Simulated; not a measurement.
The first iterations of a band of FGeH$_{3}$O (6 atoms, charge 0, multiplicity 1).

Method: RKS B3LYP-D4/def2-SVP.

- movable images: 9
- climbing image: yes
- spring: 5.0 eV/Å²
- optimiser: quadratic models (default)
- start path: through a guess of the saddle point
- force threshold: 0.05 eV/Å
- iteration limit: 60
- end points: relaxed

Image 0:

```xyz
6
Properties=species:S:1:pos:R:3
Ge 0.187 -0.120 0.399
H -0.196 0.202 1.845
O 1.944 -0.333 0.401
H 2.308 -0.574 -0.462
F -0.177 1.274 -0.590
H -0.543 -1.296 -0.273
```

Image 10:

```xyz
6
Properties=species:S:1:pos:R:3
Ge -0.596 0.592 0.252
H 1.426 -1.064 1.103
O 1.426 -0.100 0.999
H 1.766 0.051 0.092
F 0.445 0.665 -1.237
H -0.944 -0.990 0.111
```

| iteration | highest image above the first end (eV) | largest band force component (eV/Å) |
| --- | --- | --- |
| 1 | 14.153 | 47.501 |
| 2 | 3.180 | 11.670 |
| 3 | 2.661 | 6.834 |
| 4 | 2.530 | 2.598 |

Does the band converge within its limit, and where does its top end?

It converged. It ended after 13 iterations with the highest image 2.564 eV above the first end. Neighbouring images differ by up to 1.4 eV, so the band resolves the path poorly. A vibrational analysis at the climbing image gives one clearly imaginary mode, 1403i cm⁻¹: a first-order saddle point. The orbitals stay closed-shell, which can raise the energy where a bond breaks towards radicals; this wasn't checked here.

The run took 4.2 min on 1 thread of Arm Neoverse V2 (shared host), peak memory 0.15 GiB.
